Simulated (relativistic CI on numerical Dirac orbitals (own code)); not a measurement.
## Electric-dipole transitions in Fl84+

These numbers are calculated, not measured: Dirac-Coulomb-Breit CI, orbitals from a KLI potential per configuration, model QED, unscaled Slater integrals (own radial code, finite nucleus).

Configurations in the expansion (outside the closed core [Ar]): 3d¹⁰4s², 3d¹⁰4s4p, 3d¹⁰4p², 3d¹⁰4s4d, 3d¹⁰4s4f, 3d¹⁰4d², 3d¹⁰4f², 3d¹⁰4p4d, 3d¹⁰4p4f, 3d¹⁰4d4f, 3d¹⁰4s5s, 3d¹⁰4s5p, 3d¹⁰4s5d, 3d¹⁰4s5f, 3d¹⁰4s5g, 3d⁹4s²4p, 3d¹⁰4s6s, 3d¹⁰4s6p, 3d¹⁰4s6d, 3d¹⁰4s6f, 3d⁹4s²4d, 3d¹⁰4s7s, 3d⁹4s²4f, 3d⁹4s²5s, 3d⁹4s²5p, 3d⁹4s²5d. Double excitations out of closed p, d and f shells are left out; levels of such configurations are missing from the list, as are those of other unlisted configurations, and high levels can miss mixing partners. These lack a partner that the ground configuration has and come out too high: 3d⁹4s²4p, 3d⁹4s²4d, 3d⁹4s²4f, 3d⁹4s²5s, 3d⁹4s²5p.

| λ vac (nm) | Lower | Upper | A (s⁻¹) | E lower (Ry) | E upper (Ry) |
| --- | --- | --- | --- | --- | --- |
| 0.18699 | 3d¹⁰4s² ¹S0 [1] | 3d⁹4s²4f ¹P°1 [164] | 2.67e+15 | 0.000 | 487.332 |
| 0.20027 | 3d¹⁰4s² ¹S0 [1] | 3d⁹4s²4f ¹P°1 [156] | 2.41e+15 | 0.000 | 455.008 |
| 0.43886 | 3d¹⁰4s4d ³D2 [10] | 3d¹⁰4s5f ³F°3 [98] | 1.24e+14 | 117.218 | 324.861 |
| 0.46286 | 3d¹⁰4s4d ³D3 [11] | 3d¹⁰4s5f ³F°4 [99] | 1.42e+14 | 130.384 | 327.264 |
| 0.46531 | 3d¹⁰4s4d ¹D2 [13] | 3d¹⁰4s5f ¹F°3 [100] | 1.34e+14 | 131.504 | 327.346 |
| 0.50600 | 3d¹⁰4s4f ³F°2 [17] | 3d¹⁰4s5g ³G3 [101] | 2.33e+14 | 153.040 | 333.134 |
| 0.50633 | 3d¹⁰4s4f ³F°3 [18] | 3d¹⁰4s5g ³G4 [102] | 2.44e+14 | 153.306 | 333.280 |
| 0.51548 | 3d¹⁰4s4f ³F°4 [19] | 3d¹⁰4s5g ³G5 [103] | 2.50e+14 | 157.488 | 334.269 |
| 0.51670 | 3d¹⁰4s4f ¹F°3 [20] | 3d¹⁰4s5g ¹G4 [104] | 2.40e+14 | 158.200 | 334.562 |
| 0.89295 | 3d¹⁰4s4p ³P°1 [3] | 3d¹⁰4s4d ³D2 [10] | 5.13e+13 | 15.166 | 117.218 |
| 0.89399 | 3d¹⁰4p² ¹D2 [8] | 3d¹⁰4p4d ³F°3 [30] | 2.45e+13 | 110.539 | 212.471 |
| 0.89463 | 3d¹⁰4p² ³P0 [4] | 3d¹⁰4p4d ³D°1 [14] | 5.08e+13 | 31.767 | 133.626 |
| 0.89871 | 3d¹⁰4p4f ³G4 [24] | 3d¹⁰4d4f ³H°5 [62] | 3.52e+13 | 173.567 | 274.964 |
| 0.90480 | 3d¹⁰4p4f ³G3 [21] | 3d¹⁰4d4f ³H°4 [56] | 3.67e+13 | 168.396 | 269.110 |
| 0.94381 | 3d¹⁰4s4p ³P°2 [5] | 3d¹⁰4p² ³P2 [25] | 3.30e+13 | 93.725 | 190.277 |
| 0.95054 | 3d¹⁰4s² ¹S0 [1] | 3d¹⁰4s4p ¹P°1 [6] | 4.42e+13 | 0.000 | 95.869 |
| 0.95667 | 3d¹⁰4s4d ³D2 [10] | 3d¹⁰4p4d ³F°3 [30] | 4.53e+13 | 117.218 | 212.471 |
| 0.95757 | 3d¹⁰4s4f ³F°4 [19] | 3d¹⁰4p4f ³G5 [47] | 3.07e+13 | 157.488 | 252.652 |
| 0.96510 | 3d¹⁰4s4d ³D3 [11] | 3d¹⁰4p4d ³F°4 [31] | 3.23e+13 | 130.384 | 224.806 |
| 0.96524 | 3d¹⁰4s4p ¹P°1 [6] | 3d¹⁰4p² ³P2 [25] | 3.30e+13 | 95.869 | 190.277 |

Terms are leading LS components. Brackets give the number of a level in order of energy, since labels repeat. The list gives strong lines, with weight on those to low levels, without lines whose two gauges differ by over a factor of 2.5, among the lowest 190 of 202 levels, so that lines to higher ones, which can be the strongest, are missing. Levels whose partners in the same complex of configurations lie outside the list can be far off, and so can their lines. Rates are taken at the computed energies, electric ones in the length gauge.

At this charge energies of transitions that change n are usually good to better than 1 %, and those within a shell (Δn = 0) to a few per cent.

LS names give the leading component of a level, which can be under half, so a name can repeat, a term be missing and a line seem to break the LS rules.

Timing: the run behind this took 2.2 s on one thread of AMD EPYC 7R13 (Zen 3). The host was shared, so the time is rough.
